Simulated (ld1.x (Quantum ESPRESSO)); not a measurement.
## Building the PAW potential for neodymium (PBEsol, scalar-relativistic).

```json
{
 "Element": "Nd",
 "Generator": "ld1.x (Quantum ESPRESSO) 7.5",
 "Type": "PAW",
 "Functional": "PBEsol",
 "Relativity": "scalar-relativistic",
 "Frozen core": "[Xe] 4f3",
 "Valence charge": "3",
 "Reference configuration": "5d1 6s1 6p1",
 "Partial waves": "6s (bound): rcut 2.65, rcutus 3.20 bohr; 6s channel at 1.85 Ry: rcut 2.65, rcutus 3.20 bohr; 6p (bound): rcut 3.05, rcutus 4.05 bohr; 6p channel at 1.1 Ry: rcut 3.05, rcutus 4.05 bohr; 5d (bound): rcut 2.15, rcutus 2.65 bohr; 5d channel at 0.6 Ry: rcut 2.15, rcutus 2.65 bohr",
 "Local potential": "all-electron potential smoothed inside 2.90 bohr (lloc = -1)",
 "Core correction": "a·sin(br)/r model core, default radius (ld1.x builds one for every PAW set, though the input has nlcc=.false.)",
 "Augmentation charge": "GAUSS, radius 2.40 bohr"
}
```

All-electron outer shells of the reference configuration (PBEsol, scalar-relativistic, ld1.x):

```
shell  level (eV)  outermost node (bohr)  outermost maximum (bohr)
   5p      -25.86                   0.77                      1.46
   4f       -8.13                      –                      0.65
   6s       -4.55                   1.73                      3.55
   5d       -3.88                   0.87                      2.05
   6p       -1.88                   2.06                      4.68
```

Does this generation succeed?

No. ld1.x (Quantum ESPRESSO) 7.5 stopped with "new_paw_hamiltonian: negative rho": the pseudo-density turned negative during the self-consistent test, most likely because a state had been found with a wrong node count and its wave set to zero before. Before that it printed "Warning: n=1, l=0 expected 0 nodes, found 1".

Cost: the calculation behind this lasted 0.49 s of wall time on one thread (processor not recorded).
